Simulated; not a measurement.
Isoelectronic series with 24 electrons, each ion in its NIST ground configuration. Method: Dirac Kohn-Sham, PBE, spin-unpolarised, spherical densities, finite nucleus; open shells are shared between the two j in proportion to 2j + 1; Fermi nuclear charge, rms radius of each element as measured or else 0.836 A^(1/3) + 0.57 fm; computed with a radial shooting solver on a logarithmic mesh with Libxc functionals. Total energies (hartree) and mean radii <r> (bohr):

ion    configuration  E (hartree)   3d5/2   3d3/2
Ge8+        [Ar] 3d6  -2075.36376  0.6092  0.6066
Rb13+       [Ar] 3d6  -2907.16466  0.4625  0.4599
Mo18+       [Ar] 3d6  -3889.03435  0.3753  0.3726
Ag23+       [Ar] 3d6  -5024.58583  0.3166  0.3138
Te28+       [Ar] 3d6  -6318.24556  0.2740  0.2710
La33+       [Ar] 3d6   -7775.3539  0.2417  0.2385
Sm38+       [Ar] 3d6   -9402.2471  0.2162  0.2128
Ho43+       [Ar] 3d6  -11206.5503  0.1956  0.1920
Hf48+       [Ar] 3d6  -13197.2955  0.1786  0.1748
Ir53+       [Ar] 3d6  -15385.4434  0.1643  0.1602
Pb58+       [Ar] 3d6  -17784.0495  0.1521  0.1477
Fr63+       [Ar] 3d6  -20408.8814  0.1415  0.1369
U68+        [Ar] 3d6  -23279.7176  0.1323  0.1275
Bk73+       [Ar] 3d6  -26422.2871  0.1242  0.1191
No78+       [Ar] 3d6  -29866.0839  0.1170  0.1117
Bh83+       [Ar] 3d6  -33651.6720  0.1105  0.1050

Cost: 16 timed runs behind this needed 0.06 to 0.08 s of wall time each (median 0.07 s), on one thread (processor not recorded).
